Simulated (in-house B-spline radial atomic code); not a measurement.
RPA and G0W0 for neutral francium, [Rn] 7s1, highest spin, as one setting changes: the share of exact exchange in the PBE hybrid start. A dash marks a level of low quasi-particle weight. Computed with a B-spline radial code for spherical atoms: all electrons, scalar-relativistic (spin-free one-electron X2C), finite nucleus, each spin shell either full or empty, empty states to l = 9 with an (l + 1/2)⁻⁴ tail; G0W0 by contour deformation at full frequency.

Without the two-electron picture change, the correlation of inner shells comes somewhat too large for so heavy an element.

RPA overbinds a lone outer s electron by self-correlation, and G0W0 tends to as well.

```csv
share of exact exchange in the PBE hybrid start,mean-field level (eV),G0W0 level (eV),RPA correlation (Eh)
0,-2.343,-,-7.7689
0.1,-2.508,-,-7.7135
0.2,-2.672,7s up -4.255,-7.6598
0.3,?,?,?
0.4,-2.993,7s up -4.276,-7.5571
0.5,-3.152,7s up -4.270,-7.5079
0.6,-3.308,7s up -4.260,-7.4599
0.7,-3.462,7s up -4.247,-7.4132
0.8,-3.614,7s up -4.232,-7.3675
0.9,?,?,?
1,-3.911,7s up -4.199,-7.2792
```

Task: What belongs in the row for 0.3?

Result: mean-field level (eV): -2.833; G0W0 level (eV): 7s up -4.273; RPA correlation (Eh): -7.6077.

Task: What belongs in the row for 0.9?

Result: mean-field level (eV): -3.763; G0W0 level (eV): 7s up -4.216; RPA correlation (Eh): -7.3229.

Time and hardware: 10 timed runs behind this took 13 to 16 s of wall time each (median 14 s), on one thread (processor not recorded).
